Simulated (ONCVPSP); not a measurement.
An all-electron radial function and its pseudo partner (actinium (Ac))

Columns: radius, all-electron u(r) and pseudo u(r) of the 6d shell (level -3.04 eV) of actinium in the configuration [Xe] 4f14 5d10 6s2 6p6 6d1 7s1 7p1; BLYP, scalar-relativistic, ONCV scheme, ONCVPSP 4.0.1.

| r (bohr) | all-electron | pseudo |
| --- | --- | --- |
| 0.200 | 0.0824 | 0.0014 |
| 0.400 | 0.0595 | 0.0109 |
| 0.600 | -0.2046 | 0.0350 |
| 0.800 | -0.2574 | 0.0770 |
| 1.000 | -0.1449 | 0.1368 |
| 1.200 | 0.0262 | 0.2106 |
| 1.400 | 0.1943 | 0.2920 |
| 1.600 | 0.3343 | 0.3734 |
| 1.800 | 0.4398 | 0.4475 |
| 2.000 | 0.5127 | 0.5087 |
| 2.200 | 0.5584 | 0.5535 |
| 2.400 | 0.5825 | 0.5807 |
| 2.600 | 0.5902 | 0.5916 |
| 2.800 | 0.5860 | 0.5888 |
| 3.000 | 0.5731 | 0.5758 |
| 3.200 | 0.5542 | 0.5559 |
| 3.400 | 0.5314 | 0.5320 |
| 3.600 | 0.5060 | 0.5061 |
| 3.800 | 0.4792 | 0.4792 |
| 4.000 | 0.4518 | 0.4518 |
| 4.200 | 0.4244 | 0.4244 |
| 4.400 | 0.3975 | 0.3975 |
| 4.600 | 0.3712 | 0.3712 |
| 4.800 | 0.3459 | 0.3459 |
| 5.000 | 0.3216 | 0.3216 |
| 5.200 | 0.2986 | 0.2985 |

Task: How many radial nodes do the two functions have?

Result: The all-electron 6d function has n − l − 1 = 3 (the table is too coarse to show those close to the nucleus); the pseudo-wave has 0, since the states of the same l below it are removed with the core.

Task: At about which radius was the pseudo-wave matched?

Result: 4.00 bohr. The columns agree to 0.0005 from 3.60 bohr on; several derivatives are matched, so the curves merge somewhat inside the radius.

Task: Is the pseudo-wave norm-conserving?

Result: Yes: the ONCV scheme keeps the norm inside the radius equal to the all-electron one, which fixes the energy derivative of the logarithmic derivative at the level.

Timing: the ONCVPSP run behind this took 9.1 s (wall time) on one thread (processor not recorded).
